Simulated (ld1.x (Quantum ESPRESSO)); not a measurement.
Results of a calculation; reference values are marked as such.
## Pseudopotentials across the periodic table

Generated with ld1.x 7.5 (TM, RRKJ, ultrasoft, PAW), atompaw 4.2 or ONCVPSP 4.0.1. The cutoff is in Ry: for ld1.x and atompaw files where the sum of valence levels is converged to 10 mRy in a Bessel basis, for ONCV files where the hardest occupied wave has 1 mHa per electron of residual kinetic energy. The error is the largest all-electron minus pseudo excitation energy over each file’s own four to seven test configurations (ionisations up to +4, promotions, holes and added fractions of an electron), all of which were solved. The labels leave out finer settings (local radius, basis sizes, second energies), which also bear on the numbers. Spin-polarised tests are not counted. The rows are a selection from randomly drawn settings: files with unsolved tests, undetermined cutoffs or missed reference levels are left out.

A true bound ghost makes a file unfit for plane-wave use even where its test errors are small: the radial tests pick states by their node count and pass the ghost by.

```tsv
element	potential	cutoff (Ry)	largest error (meV)	bound ghosts
Ge	TM, PBE, scalar-relativistic, rc 1.65/1.85/1.85 (spd), local d, core correction no, reference 4s2 4p0	18	+150	s, p
Tc	TM, LDA (PZ), scalar-relativistic, rc 1.40/1.65/1.45 (spd), local s, core correction yes, reference 4s2 4p6 4d4 5s0 5p0	80	+1183	none
I	TM, PBE, scalar-relativistic, rc 1.45/1.70/1.35 (spd), local d, core correction yes, reference 5s2 5p4.5	70	-132	s, p
Ta	TM semilocal, LDA (PZ), scalar-relativistic, rc 2.20/3.50/1.80 (spd), local d, core correction yes, reference 5d4 6s1 6p0	30	-53	none
Ra	TM semilocal, PBE, scalar-relativistic, rc 3.80/3.90/3.00 (spd), local p, core correction yes, reference 6d0 7s0.5 7p0	6	+30	none
```

Problem. Fill in the row for Nb: TM, PBEsol, scalar-relativistic, rc 1.65/1.25/1.70/1.70 (spdf), local s, core correction yes, reference 4s2 4p6 4d2 5s0 5p0.

Solution. cutoff 80 Ry, largest error +1165 meV, bound ghosts: none.

Run times: 6 timed runs behind this took 1.2 to 2.1 s of wall time each (median 1.6 s), on one thread (processor not recorded).
